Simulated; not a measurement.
Reactions of C$_{2}$H$_{7}$NSi (`N=CC[SiH3]`).

Computed with an electronic-structure code on PBE0-D4/def2-TZVP structures; ΔE is electronic, products minus reactants. CCSD(T)/CBS is the MP2 limit (def2-TZVPP, def2-QZVPP) plus CCSD(T) − MP2 in def2-TZVPP, frozen cores. This one scheme is used for every species. One conformer a species, not always the lowest.

**Question.** Order these by ΔE at CCSD(T)/CBS, lowest first. (Best estimate.)
A. `N=CC[SiH3]` → `C=N[SiH2]C`
B. `N=CC[SiH3]` → `CN1C[SiH2]1`
C. `N=CC[SiH3]` → `C=C(N)[SiH3]`
D. `N=CC[SiH3]` + CH₃OH → `COC=N` + `C[SiH3]`
E. `N=CC[SiH3]` + H₂S → `N=CCS` + SiH₄
F. `N=CC[SiH3]` + `NBO` → `N=COBN` + `C[SiH3]`
G. `N=CC[SiH3]` → `CN(C)[SiH]`

**Answer.** A (-62.1 kJ/mol), D (-33.7 kJ/mol), F (-7.0 kJ/mol), C (+10.2 kJ/mol), G (+20.4 kJ/mol), E (+47.7 kJ/mol), B (+64.2 kJ/mol).

Largest T1 diagnostic: 0.015, for `CN(C)[SiH]`.

Wall-clock times of runs on species here: PBE0-D4/def2-TZVP vibrational analysis (13 runs), 2.9 s to 3 min each. They ran on 2 to 4 threads of various AMD EPYC, Arm Neoverse and Intel Xeon processors (where recorded). Some shared hosts; development build.
